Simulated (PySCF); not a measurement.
Electric field gradients and quadrupole coupling constants

cis-RuI2(CO)4, C4I2O4Ru (singlet state).
Cartesian coordinates in Å at the PBE0-D3(BJ)/def2-SVP level; atoms count from 1:
```xyz
11
C4I2O4Ru angstrom
Ru     0.1016   -0.0064    0.0957
I      0.0277    0.0201    2.8380
C      0.2175   -0.0249   -1.8058
O      0.2731   -0.0368   -2.9405
I      2.8446   -0.0200    0.0240
C     -1.8001    0.0004    0.2091
O     -2.9348    0.0030    0.2642
C      0.2824    1.9386    0.2561
O      0.4149    3.0555    0.3753
C      0.2724   -1.9498    0.2884
O      0.3986   -3.0652    0.4263
```

Field gradients from the PBE0/pcSseg-1 (def2-TZVP on I, def2-TZVP on Ru) density (PySCF, non-relativistic but for the core potentials past Kr), principal values in atomic units, ordered |Vxx| ≤ |Vyy| ≤ |Vzz|:

| atom | Vxx | Vyy | Vzz |
| --- | --- | --- | --- |
| O4 | 0.0825 | 0.1817 | -0.2642 |
| O7 | 0.0826 | 0.1820 | -0.2646 |
| O9 | 0.1676 | 0.1839 | -0.3514 |
| O11 | 0.1677 | 0.1840 | -0.3517 |

Q: Find the asymmetry η = (Vxx − Vyy)/Vzz and the couplings χ = eQV/h (234.96 MHz × Q in barn × V in au), with Q(17O) = −0.0256 b.

A: 
| atom | environment | nucleus | η | χzz (MHz) | χxx (MHz) | χyy (MHz) |
| --- | --- | --- | --- | --- | --- | --- |
| O4 | oxygen bonded to C | 17O | 0.38 | 1.589 | -0.496 | -1.093 |
| O7 | oxygen bonded to C | 17O | 0.38 | 1.592 | -0.497 | -1.095 |
| O9 | oxygen bonded to C | 17O | 0.05 | 2.114 | -1.008 | -1.106 |
| O11 | oxygen bonded to C | 17O | 0.05 | 2.115 | -1.009 | -1.106 |

The tensor is traceless: Vxx + Vyy + Vzz = 0.

Q: What is Vzz at O9 in SI units (1 au = 9.71736 × 10²¹ V/m²)?

A: -0.3514 au = -3.415 × 10²¹ V/m².

Geometry: PBE0-D3(BJ)/def2-SVP; no solvent, vibrations or thermal averaging. Atoms past krypton carry effective core potentials; spin–orbit coupling is left out. With a basis this small, the couplings can be 20 % off.

The run behind these numbers computed NMR shieldings as well. Hardware: one thread, Arm Neoverse V1 (aarch64), shared host. Cost: 2.2 min wall (grids of density and orbitals included), 1.5 GiB resident at most.
